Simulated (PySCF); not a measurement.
Related species of one series. Method used: core-valence-separated Tamm–Dancoff BHandHLYP/aug-pcX-1 (pcseg-1 on H) in PySCF, non-relativistic, gas phase, PBE0-D3(BJ)/def2-SVP geometry. BHandHLYP without relativity tends to put these K edges a few eV too low, so spacings mean more than positions. One conformer each. Roots within 0.03 eV on the same or equivalent atoms are summed; «strongest» means within the roots computed.

Question: Order them by the first intense line (a tenth or more of the edge's strongest) of the carbon K edge, lowest first.
A. `[CH3:1]/[N:2]=[CH:3]/[CH:4]1[CH2:5][O:6][CH2:7]1`
B. `[O:1]=[C:2]([OH:3])[CH:4]1[CH2:5][O:6][CH2:7]1`
C. `[CH:1]#[C:2][CH:3]1[CH2:4][O:5][CH2:6]1`
D. `[OH:1][CH:2]1[CH2:3][O:4][CH2:5]1`

Answer: A (283.05 eV), C (283.52 eV), B (285.07 eV), D (286.44 eV).

| SMILES | E (eV) | f | core hole on | site | polarised | strongest line (eV) | its f |
| --- | --- | --- | --- | --- | --- | --- | --- |
| C/N=C/C1COC1 | 283.05 | 0.066 | C3 | imine carbon | normal to the local trigonal plane (1s→π*) | 286.54 | 0.083, sum of 2 |
| C#CC1COC1 | 283.52 | 0.065 | C1 | terminal alkyne carbon | across the triple bond (1s→π*) | 283.72 | 0.116, sum of 2 |
| O=C(O)C1COC1 | 285.07 | 0.087 | C2 | carboxylic acid carbon | normal to the local trigonal plane (1s→π*) | 286.51 | 0.088, sum of 2 |
| OC1COC1 | 286.44 | 0.081, sum of 2 | C3/C5 | sp3 carbon bound to oxygen | – | 286.44 | 0.081, sum of 2 |

The range is 3.39 eV. The lines marked π* (up to 285.07 eV) lie below the first intense lines of the neutral species whose SMILES has no multiple bond at carbon (from 286.44 eV).

Question: Order them by the first intense line (a tenth or more of the edge's strongest) of the oxygen K edge, lowest first.
A. `[O:1]=[C:2]([OH:3])[CH:4]1[CH2:5][O:6][CH2:7]1`
B. `[CH3:1]/[N:2]=[CH:3]/[CH:4]1[CH2:5][O:6][CH2:7]1`
C. `[OH:1][CH:2]1[CH2:3][O:4][CH2:5]1`

Answer: A (529.49 eV), C (532.39 eV), B (532.95 eV).

| SMILES | E (eV) | f | core hole on | site | polarised | strongest line (eV) | its f |
| --- | --- | --- | --- | --- | --- | --- | --- |
| O=C(O)C1COC1 | 529.49 | 0.045 | O1 | acid carbonyl oxygen | normal to the local trigonal plane (1s→π*) | 529.49 | 0.045 |
| OC1COC1 | 532.39 | 0.024 | O1 | alcohol oxygen | – | 533.79 | 0.039 |
| C/N=C/C1COC1 | 532.95 | 0.010 | O6 | cyclic ether oxygen | – | 533.24 | 0.026 |

The range is 3.46 eV. The lines marked π* (up to 529.49 eV) lie below the first intense lines of the neutral species whose SMILES has no multiple bond at oxygen (from 532.39 eV).

Time and hardware: 4 timed runs behind this (inputs of 11 to 16 atoms) needed 27 to 73 s of wall time each, on one thread of Arm Neoverse N1 (where recorded). Some hosts were shared, so the times are rough.
